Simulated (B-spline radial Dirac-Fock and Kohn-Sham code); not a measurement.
Md²⁺: non-radiative channels of the 4p1/2 vacancy

System: mendelevium as Md²⁺, [Rn] 5f13, inside a Watson sphere of charge -2 and radius 3 Å (a model of the Madelung potential; inside it an electron's potential energy is raised by 9.6 eV).

These are calculated numbers from a radial B-spline solver; the model is a relativistic independent-particle model: LDA orbitals of the hole state, radiative multipoles to third order, Auger rates from the Coulomb interaction with a continuum orbital, Dirac-Fock energies. Kinetic energies are configuration averages from the vacuum level; the two-hole energies are estimated from single-hole states.

| transition | kinetic energy (eV) | width (meV) | share (%) |
| --- | --- | --- | --- |
| N2-N4N6 | – | 543 | 4.4 |
| N2-N4N7 | – | 1910 | 15.4 |
| N2-N3O3 | 77.60 | 323 | 2.6 |
| N2-N5N6 | – | 1090 | 8.8 |
| N2-N5N7 | – | 299 | 2.4 |
| N2-N3O4 | 205.1 | 210 | 1.7 |
| N2-N4O1 | 205.4 | 731 | 5.9 |
| N2-N3O5 | 221.0 | 290 | 2.3 |
| N2-N4O2 | 292.2 | 615 | 4.9 |
| N2-N5O2 | 361.9 | 503 | 4.0 |
| N2-N3O7 | 366.4 | 134 | 1.1 |
| N2-N4O3 | 395.8 | 627 | 5.0 |
| N2-N4O4 | 524.5 | 322 | 2.6 |
| N2-N4O5 | 539.6 | 431 | 3.5 |
| N2-N6N7 | – | 204 | 1.6 |
| N2-N4P1 | 624.4 | 138 | 1.1 |
| N2-N4O6 | 682.8 | 128 | 1.0 |
| N2-N4O7 | 685.2 | 238 | 1.9 |
| N2-N6O1 | – | 121 | 1.0 |
| N2-N6O2 | – | 431 | 3.5 |
| N2-N7O2 | – | 650 | 5.2 |
| N2-N6O4 | – | 140 | 1.1 |
| N2-N6O5 | – | 144 | 1.2 |
| N2-N7O4 | – | 314 | 2.5 |

A dash stands for an energy that rests on an unreliable hole state.

Coster-Kronig rates are the weakest part of this model and often come out 1.5 to 2.5 times too large. Super-Coster-Kronig decay this fast strains the one-particle picture, and such widths tend to come out too large. The listed channels hold 85 % of the non-radiative rate. Summed by principal shells, of 12.5 eV in all: NNO 56.2 %, NNN 33.0 %, NNP 5.4 %, NOO 4.7 %, NOP 0.7 %.
